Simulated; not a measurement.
The numbers below are computed, except where a source is named.
All-electron atom: the plutonium ion Pu34+ in [Kr] 4d10 4f13.5 5p0.5 (fractional occupations, a model configuration). Level of theory: Dirac Kohn-Sham, LDA (Slater exchange, Perdew-Wang correlation), spin-unpolarised, spherical densities, point nucleus; open shells fill j = l - 1/2 first (a radial shooting solver on a logarithmic mesh with Libxc functionals).

Normalised radial functions P(r) = r R(r) (large component), r in bohr:

```
   r/bohr * 4d5/2, o 5s1/2 (the largest magnitude, 1.94, reaches the edge; | marks zero, & curves that meet)
 0.001731                             *  o
 0.002236                             *   o
 0.002911                             *   o
 0.003761                             *    o
 0.004897                             *    o
 0.006326                             *    o
 0.008237                             *   o
  0.01073                             *  o
  0.01385                             |&
  0.01804                           o |*
   0.0233                        o    |  *
  0.03035                      o      |   *
   0.0392                      o      |      *
  0.05104                         o   |          *
  0.06646                             | o            *
  0.08585                             |       o       *
   0.1118                             |         o   *
   0.1444                             |   o*
    0.188                     &       |
   0.2429        *      o             |
   0.3163  *                   o      |
   0.4118       *                     |         o
    0.532                *            |                     o
   0.6927                        *    |                  o
   0.8948                            *|        o
    1.165                             * o
    1.505                             &
     1.96                             &
```

4d5/2: eigenvalue -1767.5 eV, 1 radial node at r = 0.161 bohr, <r> = 0.341 bohr, 90 % of the charge inside 0.501 bohr. 5s1/2 (empty): eigenvalue -1241.6 eV, 4 radial nodes at r = 0.0148, 0.0613, 0.158, 0.354 bohr, <r> = 0.578 bohr, 90 % of the charge inside 0.805 bohr.

Cost: the calculation behind this took 0.16 s of wall time on one thread (processor not recorded).
